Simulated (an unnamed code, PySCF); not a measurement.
This unnamed-code input computes a PBE/def2-TZVPD energy:

Unnamed-code input:
```yaml
crystal:
  periodic: [false, false, false]
  atoms:
    - {symbol: C, position_ang: [-2.13236474, -0.25667247, -0.00891514]}
    - {symbol: C, position_ang: [-0.83356875, 0.29214143, -0.62309353]}
    - {symbol: C, position_ang: [0.31792824, -0.61455132, -0.41173196]}
    - {symbol: C, position_ang: [1.49492973, -0.23698482, 0.29670940]}
    - {symbol: O, position_ang: [1.66787308, 0.87725794, 0.79520478]}
    - {symbol: H, position_ang: [-2.38374680, -1.23606486, -0.42056042]}
    - {symbol: H, position_ang: [-2.96302737, 0.41978097, -0.21395281]}
    - {symbol: H, position_ang: [-2.03549154, -0.35860062, 1.07258435]}
    - {symbol: H, position_ang: [-0.59781764, 1.27180156, -0.20784651]}
    - {symbol: H, position_ang: [-0.98679355, 0.42038380, -1.70217082]}
    - {symbol: H, position_ang: [0.26380164, -1.62895104, -0.79556166]}
    - {symbol: H, position_ang: [2.27854392, -1.01001012, 0.38805686]}
basis:
  gaussian:
    orbitals: def2-TZVPD
hamiltonian:
  xc: {name: PBE}
magnetization: {spin_polarized: true, initial_magnetization: 1}
output: {forces: true}
```

### Question
Write an input for the same energy in PySCF and say what it gives.

### Answer

```python
from pyscf import gto, scf, dft

mol = gto.M(
    atom='''
    C    -2.13236474   -0.25667247   -0.00891514
    C    -0.83356875    0.29214143   -0.62309353
    C     0.31792824   -0.61455132   -0.41173196
    C     1.49492973   -0.23698482    0.29670940
    O     1.66787308    0.87725794    0.79520478
    H    -2.38374680   -1.23606486   -0.42056042
    H    -2.96302737    0.41978097   -0.21395281
    H    -2.03549154   -0.35860062    1.07258435
    H    -0.59781764    1.27180156   -0.20784651
    H    -0.98679355    0.42038380   -1.70217082
    H     0.26380164   -1.62895104   -0.79556166
    H     2.27854392   -1.01001012    0.38805686
    ''',
    basis='def2-tzvpd',
    charge=0,
    spin=1,
    verbose=4,
)

mf = dft.UKS(mol, xc='pbe').density_fit(auxbasis='def2-universal-jkfit')
mf.grids.level = 3
mf.conv_tol = 1e-9
mf.max_cycle = 100
mf.max_memory = 1500
mf.kernel()
if not mf.converged:
    mf = mf.newton()
    mf.kernel(mf.make_rdm1())
for _ in range(2):
    mo, _, stable, _ = mf.stability(return_status=True)
    if stable:
        break
    mf.kernel(mf.make_rdm1(mo, mf.mo_occ))
mf.analyze()
```
It gives -231.60366 Eh, and the unnamed code -231.60353 Eh, a difference of 0.13 mEh, from the treatment of integrals and grids.

It need not be the lowest isomer of its formula.
